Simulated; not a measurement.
`FC#C[TeH]` + PH₃ → `P[TeH]` + `C#CF`  (ligand exchange at a Te–C bond)

Gas-phase electronic energies from the program, PBE0-D4/def2-TZVP geometries. CBS: MP2 limit from def2 TZ/QZ plus the TZ coupled-cluster correction, frozen cores. This one scheme is used for every species. DFT in def2-TZVPP. HSE06 is defined as in plane-wave codes. def2 core potentials past Kr. For Te outer-core shells are correlated without core-valence functions, which leaves a few kJ/mol of doubt a bond.

| level | ΔE (kJ/mol) | difference from CCSD(T)/CBS |
| --- | --- | --- |
| LDA (SPW92) | -57.2 | 0.6 |
| r2SCANh-D4 | -59.9 | -2.1 |
| revPBE | -57.8 | 0.0 |
| r2SCANh | -59.9 | -2.1 |
| r2SCAN0 | -61.2 | -3.4 |
| HSE06 | -60.2 | -2.4 |
| CAM-B3LYP | -53.4 | 4.4 |
| MP2/def2-SVP | -50.1 | 7.7 |
| CCSD(T)/def2-SVP | -49.3 | 8.5 |
| CCSD/def2-TZVPP | -49.6 | 8.2 |
| CCSD(T)/CBS | -57.8 | 0 |

Largest T1 diagnostic among the species: 0.013.

Leaving LDA and LC-ωPBE aside and taking each functional with its dispersion term where it has one, the values, not all of them listed here, spread over 10.2 kJ/mol, from r2SCAN0-D4 to B97M-V. At CCSD(T), def2-SVP lies +8.5 kJ/mol from the extrapolated value and def2-TZVPP +8.9 kJ/mol.

CCSD(T)/CBS has its own doubt, a few kJ/mol and more with outer-core shells, so smaller differences from it don't rank the levels.

Wall times of runs on species here (4 to 5 atoms): CCSD(T)/def2-SVP single point (4 runs), 0.2 to 3.1 s each; r2SCAN0-D4/def2-TZVPP single point (4 runs), 1.4 to 4.2 s each; B97M-V/def2-TZVPP single point (4 runs), 2.4 to 12 s each; PBE0-D4/def2-TZVP vibrational analysis (4 runs), 8.5 to 65 s each. They ran on 2 threads of AMD EPYC 7R13 or Arm Neoverse V1 (where recorded). Some hosts were shared, and the program was a development build.
